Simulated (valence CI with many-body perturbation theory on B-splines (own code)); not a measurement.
**E1 line list for Rf II**

Calculated by relativistic CI+MBPT: three valence electrons over a frozen Dirac-Fock core [Rn] 5f14, radial functions for each j: 9 s, 9 p, 10 d, 8 f, 5 g, 3 h, 1 i, with the one-electron correlation potential Σ1, the two-electron term Σ2, the three-electron term Σ3, Breit, model QED; selected CI, second order for the rest, scaled by the run's own slope (own B-spline code, finite nucleus).

With an open or low-lying d shell, typical errors are a few hundred cm⁻¹, and configurations can be misplaced against each other by 1,000 to 3,000.

Lines 151 to 200 of 225 in falling wavelength, among levels below 64117 cm⁻¹, chosen from the strongest by gf and those to the six lowest levels. Wavelengths and rates use the calculated energies, so an error of 400 cm⁻¹ moves a line at 264.2 nm by 1.1 % and its rate by three times that or more. Electric multipoles are in the length gauge, E1 and E2 with the static RPA response of the core. Weak lines are less certain than strong ones. Lines between different terms over intervals too small for the method are left out, as are lines whose strength nearly cancels. Where a level lies close to another of its J and parity, the split of strength between their lines is uncertain. The highest levels of a list are the least certain.

Names give the largest LS component (configuration and term), which can be under half, so a name can repeat, a term be missing and a line seem to break the LS rules; names also repeat where a configuration has a term twice. Letters in brackets count levels of one name in rising energy.

| λ vac (nm) | Upper | Lower | A (s⁻¹) | S (a.u.) with core polarisation | S without |
| --- | --- | --- | --- | --- | --- |
| 264.2 | 6d 7s 7p 2P°_1/2 [b] | 6d2 7s 4P_3/2 | 3.42e+07 | 6.22e-01 | 7.45e-01 |
| 261.5 | 6d 7s 7p 2F°_7/2 [a] | 6d2 7s 4F_7/2 | 2.87e+07 | 2.03e+00 | 2.43e+00 |
| 261.1 | 6d2 7p 4D°_1/2 [b] | 6d2 7s 4P_3/2 | 1.44e+08 | 2.53e+00 | 3.24e+00 |
| 258.1 | 6d2 7p 4D°_3/2 | 6d2 7s 4P_3/2 | 9.32e+07 | 3.16e+00 | 4.08e+00 |
| 257.5 | 6d 7s 7p 2D°_5/2 | 6d2 7s 4P_5/2 | 9.57e+07 | 4.84e+00 | 6.13e+00 |
| 256.7 | 6d2 7p 4G°_9/2 | 6d2 7s 4F_9/2 | 1.44e+08 | 1.20e+01 | 1.54e+01 |
| 255.7 | 6d2 7p 4D°_1/2 [a] | 6d2 7s 4P_1/2 | 2.11e+08 | 3.48e+00 | 4.41e+00 |
| 255.5 | 6d 7s 7p 4P°_5/2 [a] | 6d 7s2 2D_3/2 | 1.27e+07 | 6.29e-01 | 8.13e-01 |
| 254.2 | 6d2 7p 4D°_3/2 | 6d2 7s 4P_5/2 | 5.26e+07 | 1.71e+00 | 2.08e+00 |
| 254.0 | 6d 7s 7p 4P°_5/2 [b] | 6d2 7s 4F_5/2 | 2.44e+07 | 1.19e+00 | 1.41e+00 |
| 252.8 | 6d2 7p 2D°_5/2 | 6d2 7s 4F_7/2 | 1.31e+08 | 6.28e+00 | 7.90e+00 |
| 252.7 | 6d3 2P_1/2 | 7s2 7p 2P°_1/2 | 5.27e+06 | 8.39e-02 | 1.08e-01 |
| 251.9 | 7s2 7p 2P°_3/2 [b] | 6d 7s2 2D_3/2 | 5.62e+07 | 1.77e+00 | 2.24e+00 |
| 250.4 | 6d2 7p 4G°_7/2 | 6d2 7s 4F_5/2 | 9.12e+07 | 5.66e+00 | 7.12e+00 |
| 250.3 | 6d 7s 7p 2F°_5/2 [b] | 6d2 7s 4F_5/2 | 2.18e+07 | 1.01e+00 | 1.32e+00 |
| 248.8 | 6d 7s 7p 4D°_5/2 | 6d 7s2 2D_5/2 | 5.69e+07 | 2.59e+00 | 3.25e+00 |
| 247.5 | 6d 7s 7p 2F°_7/2 [b] | 6d2 7s 4F_7/2 | 1.83e+07 | 1.09e+00 | 1.46e+00 |
| 241.8 | 6d 7s 7p 4P°_5/2 [b] | 6d2 7s 4F_3/2 | 1.39e+07 | 5.82e-01 | 6.90e-01 |
| 240.4 | 6d2 7p 4D°_3/2 | 6d2 7s 4P_1/2 | 3.09e+07 | 8.49e-01 | 1.08e+00 |
| 240.4 | 6d 7s 7p 2D°_3/2 [c] | 6d2 7s 4F_5/2 | 8.59e+07 | 2.36e+00 | 2.93e+00 |
| 239.5 | 6d 7s 7p 2P°_1/2 [a] | 6d2 7s 4F_3/2 | 1.29e+07 | 1.75e-01 | 1.92e-01 |
| 238.8 | 6d 7s 7p 4P°_3/2 | 6d 7s2 2D_5/2 | 6.32e+06 | 1.70e-01 | 2.43e-01 |
| 238.4 | 6d 7s 7p 2F°_5/2 [b] | 6d2 7s 4F_3/2 | 6.68e+07 | 2.68e+00 | 3.30e+00 |
| 236.5 | 6d 7s 7p 4D°_7/2 | 6d 7s2 2D_5/2 | 1.38e+06 | 7.19e-02 | 9.18e-02 |
| 235.0 | 6d2 7p 4G°_9/2 | 6d2 7s 4F_7/2 | 6.49e+07 | 4.16e+00 | 5.26e+00 |
| 231.9 | 6d2 7p 2D°_5/2 | 6d2 7s 4F_5/2 | 7.93e+05 | 2.93e-02 | 4.37e-02 |
| 231.7 | 6d 7s 7p 2F°_5/2 [a] | 6d 7s2 2D_3/2 | 6.78e+07 | 2.50e+00 | 3.18e+00 |
| 230.8 | 6d 7s 7p 2D°_3/2 [a] | 6d 7s2 2D_3/2 | 2.74e+07 | 6.66e-01 | 8.14e-01 |
| 229.4 | 6d 7s 7p 2D°_3/2 [c] | 6d2 7s 4F_3/2 | 5.94e+06 | 1.41e-01 | 1.95e-01 |
| 227.5 | 6d 7s 7p 2F°_7/2 [b] | 6d2 7s 4F_5/2 | 2.64e+07 | 1.23e+00 | 1.56e+00 |
| 227.4 | 6d 7s 7p 2D°_3/2 [b] | 6d 7s2 2D_5/2 | 1.10e+07 | 2.56e-01 | 3.34e-01 |
| 226.4 | 6d 7s 7p 2D°_5/2 | 6d2 7s 4F_7/2 | 5.74e+07 | 1.97e+00 | 2.49e+00 |
| 225.9 | 7s 7p2 4P_1/2 | 7s2 7p 2P°_1/2 | 7.35e+07 | 8.36e-01 | 9.80e-01 |
| 225.3 | 6d2 7p 4F°_3/2 | 6d2 7s 4F_5/2 | 7.31e+07 | 1.65e+00 | 2.10e+00 |
| 224.6 | 6d3 2P_3/2 | 7s2 7p 2P°_1/2 | 2.23e+04 | 4.98e-04 | 1.31e-03 |
| 224.5 | 6d2 7p 4G°_5/2 | 6d 7s2 2D_5/2 | 8.39e+06 | 2.81e-01 | 3.83e-01 |
| 221.6 | 6d2 7p 2D°_5/2 | 6d2 7s 4F_3/2 | 2.83e+06 | 9.11e-02 | 1.25e-01 |
| 215.6 | 6d2 7p 4F°_3/2 | 6d2 7s 4F_3/2 | 1.73e+08 | 3.41e+00 | 4.20e+00 |
| 213.6 | 6d 7s 7p 4D°_5/2 | 6d 7s2 2D_3/2 | 1.57e+07 | 4.55e-01 | 5.82e-01 |
| 212.0 | 6d 7s 7p 2P°_3/2 | 6d2 7s 4F_5/2 | 1.22e+06 | 2.30e-02 | 2.56e-02 |
| 209.5 | 6d 7s 7p 2D°_5/2 | 6d2 7s 4F_5/2 | 1.60e+07 | 4.36e-01 | 5.25e-01 |
| 209.4 | 6d2 7p 4D°_1/2 [a] | 6d2 7s 4F_3/2 | 5.69e+07 | 5.16e-01 | 6.32e-01 |
| 207.4 | 6d2 7p 4D°_3/2 | 6d2 7s 4F_5/2 | 6.32e+06 | 1.11e-01 | 1.41e-01 |
| 206.2 | 6d 7s 7p 4P°_5/2 [b] | 6d 7s2 2D_5/2 | 1.71e+08 | 4.45e+00 | 5.50e+00 |
| 206.2 | 6d 7s 7p 4P°_3/2 | 6d 7s2 2D_3/2 | 1.12e+08 | 1.94e+00 | 2.42e+00 |
| 203.9 | 6d 7s 7p 4P°_1/2 | 6d 7s2 2D_3/2 | 5.90e+06 | 4.94e-02 | 6.22e-02 |
| 203.8 | 6d2 7p 4G°_7/2 | 6d 7s2 2D_5/2 | 1.19e+08 | 3.97e+00 | 4.95e+00 |
| 203.8 | 6d 7s 7p 2F°_5/2 [b] | 6d 7s2 2D_5/2 | 2.81e+07 | 7.05e-01 | 8.42e-01 |
| 203.4 | 6d 7s 7p 2P°_3/2 | 6d2 7s 4F_3/2 | 2.36e+07 | 3.92e-01 | 4.77e-01 |
| 202.7 | 6d 7s 7p 2P°_1/2 [b] | 6d2 7s 4F_3/2 | 2.15e+07 | 1.77e-01 | 2.13e-01 |

The calculation behind this needed 3.7 min of wall time on one thread of Intel Xeon at 2.3 GHz. The host was shared with other jobs.
